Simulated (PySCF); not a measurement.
Isomers of C6H8O2, one GFN2-xTB conformer each. Single-point energies are computed at PBE0/pcSseg-1 (PySCF, gas phase, no added dispersion term), electronic only.

**Question.** Rank them by PBE0/pcSseg-1 energy, lowest first (kJ/mol).
A. `[CH3:1]/[CH:2]=[CH:3]\[CH:4]=[CH:5]\[O:6][CH:7]=[O:8]` with C2–C3–C4–C5 180°, C4–C5–O6–C7 180°, C5–O6–C7–O8 0°
B. `[O:1]=[CH:2][O:3][C:4]1=[CH:5][CH2:6][CH2:7][CH2:8]1` with O1–C2–O3–C4 0°, C2–O3–C4–C5 0°, C4–C5–C6–C7 -12°, C5–C6–C7–C8 19°, C6–C7–C8–C4 -18°, O3–C4–C8–C7 -169°
C. `[CH3:1][CH2:2][CH2:3][C:4]#[C:5][C:6](=[O:7])[OH:8]` with C1–C2–C3–C4 64°, C5–C6–O8–H 180°
D. `[O:1]=[CH:2][O:3][CH2:4][C:5]1=[CH:6][CH2:7][CH2:8]1` with O1–C2–O3–C4 -2°, C2–O3–C4–C5 -81°, O3–C4–C5–C6 -2°

**Answer.** B (0.0), A (57.2), C (83.4), D (100.6).

As drawn, the highest has a four-membered ring, which the lowest lacks. GFN2-xTB itself gives, in the same order: 0.0, 101.5, 110.6, 110.1. Both levels put the same isomer lowest; measured from each level's own lowest isomer, the values differ by up to 44.3 kJ/mol (C/C=C\C=C\OC=O: 101.5 against 57.2).

**Question.** Which frontier levels, dipoles and rotational constants go with these structures?

**Answer.** 
| SMILES | HOMO (eV, PBE0/pcSseg-1) | LUMO (eV) | dipole (D) | A, B, C (MHz) |
| --- | --- | --- | --- | --- |
| O=COC1=CCCC1 | -6.90 | -0.33 | 2.08 | 5131, 1390, 1121 |
| C/C=C\C=C\OC=O | -6.49 | -1.06 | 2.39 | 9137, 708.4, 660.1 |
| CCCC#CC(=O)O | -7.89 | -1.08 | 2.40 | 4810, 869.7, 759.5 |
| O=COCC1=CCC1 | -7.16 | 0.27 | 1.95 | 4619, 1263, 1183 |

Run times: 4 timed runs behind this (PBE0/pcSseg-1 NMR shielding; inputs of 16 atoms) needed 28 to 44 s of wall time each, on one thread of various Arm Neoverse and Intel Xeon processors. The hosts were shared with other jobs.
